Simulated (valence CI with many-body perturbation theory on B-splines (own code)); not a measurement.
## Forbidden lines of Og15+

Computed by configuration interaction combined with many-body perturbation theory (CI+MBPT): three valence electrons over a frozen Dirac-Fock core [Rn] 5f14, radial functions for each j: 7 s, 7 p, 8 d, 6 f, 4 g, 1 h, with the one-electron correlation potential Σ1 (screened to all orders), the two-electron term Σ2, the three-electron term Σ3, Breit, model QED; selected single and double excitations, second order for the rest, scaled by the run's own slope (own B-spline code, finite nucleus).

No measured spectrum was set against this ion. As an estimate, terms of the open shell hold to 2 to 4 % of their energy, and close levels can change places. Excitations out of the core, of the other parity, are not computed and may begin above about 51.8 eV (a cautious bound); beyond it only levels of the ground parity were kept, without lifetimes. The start configuration was taken from a lighter ion of the sequence.

Lines 51 to 100 of 119 in falling wavelength, among levels below 418200 cm⁻¹, chosen from the decays that carry over 1 % of a level's rate. Wavelengths and rates use the calculated energies, so an error of 3000 cm⁻¹ moves a line at 1006 Å by 3 % and its rate by three times that or more. Electric multipoles are in the length gauge, E1 and E2 with the static RPA response of the core. S is in atomic units (e²a₀⁴ for E2 and M2, e²a₀⁶ for E3), for M1 in squared Bohr magnetons. Weak lines are less certain than strong ones. Lines between different terms over intervals too small for the method are left out, as are lines whose strength nearly cancels.

Levels are named by their leading jj configuration (3d3/2^4 stands for four electrons in 3d with j = 3/2), which in mixed levels can hold well under half, so a name can repeat and another be missing. Letters in brackets count levels of one name in rising energy.

| λ vac (Å) | Upper | Lower | Type | A (s⁻¹) | S (a.u.) |
| --- | --- | --- | --- | --- | --- |
| 1006 | (6d5/2^3) J=5/2 | (6d3/2 6d5/2^2) J=3/2 [a] | M1 | 5.75e+03 | 1.30e+00 |
| 973.2 | (6d3/2 6d5/2^2) J=5/2 [b] | (6d3/2^2 6d5/2) J=5/2 [a] | M1 | 2.85e+02 | 5.85e-02 |
| 962.1 | (6d3/2 6d5/2^2) J=7/2 [b] | (6d3/2^2 6d5/2) J=5/2 [a] | M1 | 2.70e+02 | 7.12e-02 |
| 945.8 | (6d3/2^2 6d5/2) J=5/2 [b] | (6d3/2^3) J=3/2 | M1 | 6.56e+02 | 1.24e-01 |
| 945.8 | (6d3/2^2 6d5/2) J=5/2 [b] | (6d3/2^3) J=3/2 | E2 | 6.05e+01 | 2.45e-01 |
| 909.4 | (6d5/2^3) J=5/2 | (6d3/2 6d5/2^2) J=7/2 [a] | M1 | 3.08e+03 | 5.15e-01 |
| 879.0 | (6d3/2 6d5/2^2) J=3/2 [b] | (6d3/2^2 6d5/2) J=1/2 | M1 | 1.39e+02 | 1.40e-02 |
| 878.6 | (6d3/2 6d5/2^2) J=3/2 [b] | (6d3/2^2 6d5/2) J=7/2 | E2 | 2.61e+02 | 4.88e-01 |
| 834.0 | (6d3/2 6d5/2^2) J=3/2 [b] | (6d3/2^2 6d5/2) J=3/2 | M1 | 9.99e+02 | 8.59e-02 |
| 790.6 | (6d3/2 6d5/2^2) J=3/2 [b] | (6d3/2^2 6d5/2) J=5/2 [a] | M1 | 1.76e+03 | 1.29e-01 |
| 593.5 | (6d3/2 6d5/2^2) J=5/2 [b] | (6d3/2^3) J=3/2 | E2 | 1.58e+02 | 6.22e-02 |
| 472.6 | (6d3/2 6d5/2 7s) J=7/2 [a] | (6d3/2 6d5/2^2) J=11/2 | E2 | 4.91e+03 | 8.27e-01 |
| 457.8 | (6d3/2 6d5/2 7s) J=5/2 [a] | (6d3/2 6d5/2^2) J=5/2 [a] | E2 | 9.02e+03 | 9.71e-01 |
| 456.2 | (6d3/2 6d5/2 7s) J=5/2 [b] | (6d3/2 6d5/2^2) J=7/2 [b] | E2 | 8.62e+03 | 9.13e-01 |
| 456.0 | (6d3/2^2 7s) J=3/2 | (6d3/2^2 6d5/2) J=1/2 | E2 | 1.04e+04 | 7.32e-01 |
| 455.9 | (6d3/2^2 7s) J=3/2 | (6d3/2^2 6d5/2) J=7/2 | E2 | 1.39e+04 | 9.78e-01 |
| 454.3 | (6d3/2 6d5/2 7s) J=9/2 | (6d3/2 6d5/2^2) J=7/2 [b] | E2 | 5.49e+03 | 9.48e-01 |
| 453.7 | (6d3/2 6d5/2 7s) J=5/2 [b] | (6d3/2 6d5/2^2) J=5/2 [b] | E2 | 5.52e+03 | 5.69e-01 |
| 451.4 | (6d3/2 6d5/2 7s) J=5/2 [a] | (6d3/2 6d5/2^2) J=1/2 | E2 | 4.55e+03 | 4.57e-01 |
| 449.3 | (6d3/2^2 7s) J=1/2 | (6d3/2^2 6d5/2) J=5/2 [b] | E2 | 6.13e+04 | 2.00e+00 |
| 447.8 | (6d3/2 6d5/2 7s) J=7/2 [a] | (6d3/2 6d5/2^2) J=9/2 | E2 | 2.07e+04 | 2.66e+00 |
| 446.9 | (6d3/2 6d5/2 7s) J=5/2 [a] | (6d3/2 6d5/2^2) J=3/2 [a] | E2 | 1.21e+04 | 1.16e+00 |
| 443.6 | (6d3/2^2 7s) J=3/2 | (6d3/2^2 6d5/2) J=3/2 | E2 | 2.26e+04 | 1.39e+00 |
| 443.2 | (6d3/2 6d5/2 7s) J=3/2 [a] | (6d3/2 6d5/2^2) J=5/2 [a] | E2 | 3.48e+04 | 2.13e+00 |
| 442.2 | (6d3/2^2 7s) J=5/2 | (6d3/2^2 6d5/2) J=9/2 | E2 | 4.33e+04 | 3.92e+00 |
| 440.8 | (6d3/2^2 7s) J=5/2 | (6d3/2^2 6d5/2) J=7/2 | E2 | 2.36e+04 | 2.10e+00 |
| 437.3 | (6d3/2 6d5/2 7s) J=3/2 [a] | (6d3/2 6d5/2^2) J=1/2 | E2 | 5.63e+03 | 3.21e-01 |
| 436.1 | (6d3/2 6d5/2 7s) J=9/2 | (6d3/2 6d5/2^2) J=11/2 | E2 | 3.67e+04 | 5.17e+00 |
| 436.0 | (6d3/2 6d5/2 7s) J=7/2 [a] | (6d3/2 6d5/2^2) J=7/2 [a] | E2 | 1.67e+04 | 1.88e+00 |
| 433.1 | (6d3/2 6d5/2 7s) J=3/2 [a] | (6d3/2 6d5/2^2) J=3/2 [a] | E2 | 5.91e+03 | 3.22e-01 |
| 431.0 | (6d3/2^2 7s) J=3/2 | (6d3/2^2 6d5/2) J=5/2 [a] | E2 | 3.03e+04 | 1.61e+00 |
| 429.2 | (6d3/2^2 7s) J=5/2 | (6d3/2^2 6d5/2) J=3/2 | E2 | 4.26e+03 | 3.32e-01 |
| 426.7 | (6d3/2 6d5/2 7s) J=5/2 [a] | (6d3/2 6d5/2^2) J=7/2 [a] | E2 | 4.04e+04 | 3.06e+00 |
| 424.5 | (6d3/2 6d5/2 7s) J=5/2 [b] | (6d3/2 6d5/2^2) J=3/2 [a] | E2 | 1.31e+04 | 9.66e-01 |
| 417.5 | (6d3/2^2 7s) J=5/2 | (6d3/2^2 6d5/2) J=5/2 [a] | E2 | 1.57e+04 | 1.06e+00 |
| 416.4 | (6d3/2 6d5/2 7s) J=5/2 [b] | (6d3/2 6d5/2^2) J=9/2 | E2 | 5.91e+04 | 3.96e+00 |
| 414.9 | (6d3/2 6d5/2 7s) J=9/2 | (6d3/2 6d5/2^2) J=9/2 | E2 | 1.49e+04 | 1.64e+00 |
| 414.1 | (6d3/2 6d5/2 7s) J=3/2 [a] | (6d3/2 6d5/2^2) J=7/2 [a] | E2 | 4.87e+03 | 2.12e-01 |
| 406.2 | (6d3/2 6d5/2 7s) J=5/2 [b] | (6d3/2 6d5/2^2) J=7/2 [a] | E2 | 5.08e+03 | 3.01e-01 |
| 380.9 | (6d3/2^2 7s) J=1/2 | (6d3/2^2 6d5/2) J=5/2 [a] | E2 | 2.65e+04 | 3.80e-01 |
| 375.5 | (6d3/2 6d5/2 7s) J=7/2 [a] | (6d3/2^2 6d5/2) J=5/2 [b] | E2 | 4.39e+03 | 2.34e-01 |
| 368.5 | (6d3/2 6d5/2 7s) J=5/2 [a] | (6d3/2^2 6d5/2) J=5/2 [b] | E2 | 2.27e+03 | 8.27e-02 |
| 359.1 | (6d3/2 6d5/2 7s) J=3/2 [a] | (6d3/2^2 6d5/2) J=5/2 [b] | E2 | 1.70e+04 | 3.63e-01 |
| 353.2 | (6d3/2 6d5/2 7s) J=5/2 [b] | (6d3/2^2 6d5/2) J=5/2 [b] | E2 | 2.23e+04 | 6.55e-01 |
| 352.1 | (6d3/2 6d5/2 7s) J=9/2 | (6d3/2^2 6d5/2) J=5/2 [b] | E2 | 3.63e+04 | 1.75e+00 |
| 341.4 | (6d3/2 6d5/2 7s) J=7/2 [a] | (6d3/2^2 6d5/2) J=9/2 | E2 | 1.15e+04 | 3.79e-01 |
| 340.5 | (6d3/2 6d5/2 7s) J=7/2 [a] | (6d3/2^2 6d5/2) J=7/2 | E2 | 2.92e+04 | 9.56e-01 |
| 335.8 | (6d3/2^2 7s) J=3/2 | (6d3/2^3) J=3/2 | E2 | 5.09e+04 | 7.77e-01 |
| 335.6 | (6d3/2 6d5/2 7s) J=5/2 [a] | (6d3/2^2 6d5/2) J=9/2 | E2 | 7.95e+04 | 1.82e+00 |
| 334.9 | (6d3/2 6d5/2 7s) J=5/2 [a] | (6d3/2^2 6d5/2) J=1/2 | E2 | 1.61e+04 | 3.62e-01 |

Timing: the run behind this took 3.6 min (wall time) on one thread of Arm Neoverse N1. The host was shared with other jobs.
